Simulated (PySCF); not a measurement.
# Highest orbital energy against ionisation energy along group 16

Calculated with PySCF 2.14, no spin-orbit coupling. Each cell gives −ε(HOMO) / ΔSCF in eV; NIST values include spin-orbit coupling, (s) semi-empirical, (t) theoretical.

| species | UHF | LDA | PBE | PBE0 | r2SCAN | NIST (lowest levels) |
| --- | --- | --- | --- | --- | --- | --- |
| O⁺ (aug-cc-pVQZ, non-relativistic) | 36.207 / 34.574 | 26.444 / 35.586 | 26.367 / 35.275 | 28.976 / 35.309 | 27.296 / 35.479 | 35.121 |
| S⁺ (aug-cc-pV(Q+d)Z, non-relativistic) | 23.466 / 22.724 | 17.896 / 23.410 | 17.925 / 23.319 | 19.495 / 23.387 | 18.478 / 23.517 | 23.338 |
| Se⁺ (aug-cc-pVQZ-PP with ECP10MDF, ECP) | 21.425 / 20.839 | 16.386 / 21.394 | 16.355 / 21.237 | 17.807 / 21.346 | 16.895 / 21.548 | 21.196 ± 0.01 |
| Te⁺ (aug-cc-pVQZ-PP with ECP28MDF, ECP) | 18.836 / 18.356 | 14.596 / 18.935 | 14.532 / 18.754 | 15.796 / 18.858 | 14.998 / 19.014 | 18.6 ± 0.4 |
| Po⁺ (aug-cc-pVQZ-PP with ECP60MDF, ECP) | 17.906 / 17.468 | 13.900 / 18.038 | 13.803 / 17.830 | 15.009 / 17.933 | 14.256 / 18.068 | 19.3 ± 1.7 (s) |

Task: How far is −ε(HOMO) from ΔSCF on average for each method, and why?

Result: UHF 0.78 eV; LDA -5.63 eV; PBE -5.49 eV; PBE0 -3.95 eV; r2SCAN -5.14 eV. Hartree-Fock orbital energies lack relaxation and so exceed the ΔSCF value; semilocal functionals have convex E(N) from self-interaction, so their HOMO lies far too high; exact exchange moves hybrids part of the way back.
